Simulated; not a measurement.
One change: `OC[BH][AlH2]` becomes `C[BH][AlH2]`.

PBE0-D4/def2-TZVP geometries, multiplicity 1. Each molecule was computed in one conformer, which needn't be the lowest.

| property | `OC[BH][AlH2]` |
| --- | --- |
| HOMO energy (B3LYP/def2-TZVPP) / eV | -7.17 |
| HOMO energy (ωB97M-V/def2-TZVPP) / eV | -9.48 |
| zero-point energy (PBE0-D4/def2-TZVP) / kJ/mol | 172.8 |
| LUMO energy (B3LYP/def2-TZVPP) / eV | -1.98 |
| ideal-gas entropy at 298 K and 1 bar (rigid rotor, harmonic PBE0-D4/def2-TZVP) / J/(mol·K) | 339 |
| HOMO–LUMO gap (ωB97M-V/def2-TZVPP) / eV | 9.46 |

Question: Give the same properties after the change, and the shifts. (An estimate is asked.)

Answer: The calculation gave: 
```
                                                                                  property  `C[BH][AlH2]`  shift
                                                       HOMO energy (B3LYP/def2-TZVPP) / eV          -6.85   0.32
                                                     HOMO energy (ωB97M-V/def2-TZVPP) / eV          -9.14   0.34
                                            zero-point energy (PBE0-D4/def2-TZVP) / kJ/mol          159.0  -13.8
                                                       LUMO energy (B3LYP/def2-TZVPP) / eV          -1.90   0.08
ideal-gas entropy at 298 K and 1 bar (rigid rotor, harmonic PBE0-D4/def2-TZVP) / J/(mol·K)            310    -29
                                                   HOMO–LUMO gap (ωB97M-V/def2-TZVPP) / eV           9.25  -0.21
```

With PBE0 the HOMO rises by 0.33 eV and the LUMO rises by 0.07 eV, so the gap narrows by about 0.26 eV. PBE moves the HOMO by 0.30 eV and ωB97M-V by 0.34 eV. The zero-point energy changes by -13.8 kJ/mol with -3 modes.

B3LYP here is the variant with VWN-RPA as its local correlation; programs differ in this.

Positive LUMOs are unbound, so they and the gaps depend on the basis.

Wall times of runs on species here (9 to 10 atoms): PBE0-D4/def2-TZVPP single point (2 runs), 1 to 3.3 s each; B97M-V/def2-TZVPP single point (2 runs), 2.8 to 12 s each; wB97M-V/def2-TZVPP single point (2 runs), 3.6 to 14 s each; PBE0-D4/def2-TZVP relaxation (2 runs), 6 s to 1.7 min each; PBE0-D4/def2-TZVP vibrational analysis (2 runs), 33 s to 2.5 min each. They ran on 2 threads of AMD EPYC 9R45 or Arm Neoverse V2. The hosts were shared, and the program was a development build.
